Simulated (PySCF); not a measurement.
Someone meant to run CASSCF(3,5)/STO-3G (PySCF) on C3H7S (SMILES [CH2]SCC), doublet, geometry from GFN2-xTB.

Input for PySCF:
```python
from pyscf import gto, scf, mcscf
import numpy

mol = gto.Mole()
mol.atom = '''
    C     1.57142176   -0.41549560    0.47035119
    S     0.56449231    0.05505254   -0.81724039
    C    -0.87903839    0.70344707    0.10384635
    C    -1.62638762   -0.40589432    0.81824356
    H     2.46835841   -0.93149285    0.19409048
    H     1.55071913    0.16056925    1.37575278
    H    -0.50656738    1.45021623    0.80506344
    H    -1.50524567    1.18993618   -0.64258130
    H    -0.96505629   -0.91879335    1.51357992
    H    -2.46587477    0.00825553    1.37318801
    H    -2.00418486   -1.13187469    0.10210648
'''
mol.basis = 'sto-3g'
mol.spin = 1
mol.verbose = 4
mol.build()

mf = scf.ROHF(mol)
mf.kernel()
mc = mcscf.CASSCF(mf, 5, 4)
mc.fix_spin_(ss=0.75)
mc.kernel()
occ = numpy.linalg.eigvalsh(mc.fcisolver.make_rdm1(mc.ci, mc.ncas, mc.nelecas))[::-1]
ss = mc.fcisolver.spin_square(mc.ci, mc.ncas, mc.nelecas)[0]
print('natural occupations', occ.round(4), ' <S^2>', round(ss, 4))
```

What the program printed (banner, timings and long lists left out):

```
******** <class 'pyscf.scf.rohf.ROHF'> ********
method = ROHF
initial guess = minao
damping factor = 0
level_shift factor = 0
DIIS = <class 'pyscf.scf.diis.CDIIS'>
diis_start_cycle = 1
diis_space = 8
diis_damp = 0
SCF conv_tol = 1e-09
SCF conv_tol_grad = None
SCF max_cycles = 50
direct_scf = True
direct_scf_tol = 1e-13
num. doubly occ = 20  num. singly occ = 1
Set gradient conv threshold to 3.16228e-05
init E= -509.654870599756
  HOMO = -0.00395501265110965  LUMO = 0.277322877262506  gap/eV = 7.65396
cycle= 1 E= -509.378056424465  delta_E= 0.277  |g|= 0.248  |ddm|= 2.81
  HOMO = 0.0473117144416459  LUMO = 0.433457227437978  gap/eV = 10.50755
cycle= 2 E= -509.413354604941  delta_E= -0.0353  |g|= 0.0767  |ddm|= 0.39
  HOMO = 0.0208078246133654  LUMO = 0.451347906182691  gap/eV = 11.71559
cycle= 3 E= -509.417280226867  delta_E= -0.00393  |g|= 0.0272  |ddm|= 0.13
  HOMO = 0.0117537309795214  LUMO = 0.445469683344443  gap/eV = 11.80201
cycle= 4 E= -509.417970453499  delta_E= -0.00069  |g|= 0.00504  |ddm|= 0.0654
  HOMO = 0.013331288437028  LUMO = 0.445826384314816  gap/eV = 11.76879
cycle= 5 E= -509.417998252939  delta_E= -2.78e-05  |g|= 0.00112  |ddm|= 0.014
  HOMO = 0.012937131318818  LUMO = 0.445385605465274  gap/eV = 11.76752
cycle= 6 E= -509.417999457033  delta_E= -1.2e-06  |g|= 0.000177  |ddm|= 0.00307
  HOMO = 0.0129641095010645  LUMO = 0.445384040055652  gap/eV = 11.76675
cycle= 7 E= -509.417999494636  delta_E= -3.76e-08  |g|= 7.43e-05  |ddm|= 0.00054
  HOMO = 0.0129442879704608  LUMO = 0.445402061994627  gap/eV = 11.76778
cycle= 8 E= -509.417999500612  delta_E= -5.98e-09  |g|= 2.61e-05  |ddm|= 0.000243
  HOMO = 0.0129564169137251  LUMO = 0.445396876884727  gap/eV = 11.76730
cycle= 9 E= -509.417999501221  delta_E= -6.08e-10  |g|= 7.41e-06  |ddm|= 7.58e-05
  HOMO = 0.0129518506573659  LUMO = 0.445398554359486  gap/eV = 11.76747
Extra cycle  E= -509.417999501257  delta_E= -3.59e-11  |g|= 2.85e-06  |ddm|= 1.35e-05
converged SCF energy = -509.417999501257
Traceback (most recent call last):
  File "input.py", line 27, in <module>
  File "site-packages/pyscf/mcscf/mc1step.py", line 870, in kernel
  File "site-packages/pyscf/mcscf/casci.py", line 875, in check_sanity
  File "site-packages/pyscf/mcscf/casci.py", line 825, in ncore
AssertionError
```

**Question.** What went wrong, and how is it mended?

**Answer.** The active electrons leave an odd number for the core. The run stops with an error: `AssertionError`. Mend: 3 active electrons.
```diff
 mf.kernel()
-mc = mcscf.CASSCF(mf, 5, 4)
+mc = mcscf.CASSCF(mf, 5, 3)
 mc.fix_spin_(ss=0.75)
```
The mended run converges to -509.43444 Eh.
